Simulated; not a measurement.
Reaction: GeH3SeF (SMILES F[Se][GeH3]) → SeF (SMILES F[Se], doublet) + GeH3 (SMILES [GeH3], doublet) (the Ge-Se bond breaks)
Each species at its own B3LYP-D3(BJ)/def2-TZVP minimum.

Property: bond dissociation energy (electronic), in kcal/mol. Open shells are spin-unrestricted; no spin-orbit coupling. Cores are frozen in correlated methods (noble-gas shells, and filled d and f shells in the p block). No relativity. CBS(X,Y): correlation extrapolated as X^-3, Hartree-Fock from the larger set (Q,5: extrapolated as (X+1)exp(-9√X)). A bracket is a step between two methods taken in the basis named. Double hybrids freeze cores in their MP2 part.

CCSD(T)/CBS(cc-pVQZ,cc-pV5Z) + [CCSDT(Q) - CCSD(T)]/cc-pVDZ gives 69.1 kcal/mol.

Task: How far off this value is PBE/def2-TZVPD, in which direction, and how far these levels: PBE0/def2-TZVPD, B2PLYP/def2-TZVPD, CCSD(T)/CBS(cc-pVQZ,cc-pV5Z)?

Result: PBE gives 67.6 kcal/mol, 1.5 kcal/mol below it. Differences of the others: PBE0/def2-TZVPD -1.8; B2PLYP/def2-TZVPD -3.6; CCSD(T)/CBS(cc-pVQZ,cc-pV5Z) 0.0 kcal/mol.
